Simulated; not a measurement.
The gradient vanishes at this geometry of GaH5 (point group C2v).

```xyz
6

Ga    -0.5798     0.0000     0.0000
H      1.2204     0.0000     0.0000
H      1.0688     1.0487     0.0000
H     -1.3890     1.3584     0.0000
H     -1.3890    -1.3584     0.0000
H      1.0688    -1.0487     0.0000
```
Charge 0, spin multiplicity 1.

Q: Minimum or saddle, according to Hartree-Fock/def2-TZVP, restricted?

A: Saddle of order 2, 2312i, 1035i cm⁻¹. Harmonic wavenumbers (cm⁻¹): 2312i, 1035i, 676, 754, 874, 1023, 1102, 1490, 1920, 1961, 1970, 2028. The lowest imaginary mode moves mainly H2. Stepping along it and relaxing lowers the energy by 85.2 kcal/mol: it ends as separated GaH3 + H2 (closest contact H2···H3 3.4 Å), SMILES [GaH3].[H][H], and the point group is then Cs (very flat minimum (lowest mode 5 cm⁻¹; its symmetry is not resolved)). Another start of this set ends 0.32 kcal/mol lower than the final point (GaH3 + H2, closest contact Ga···H 2.98 Å; Cs). At the end point: Distances between the pieces and their soft modes are only loosely converged.
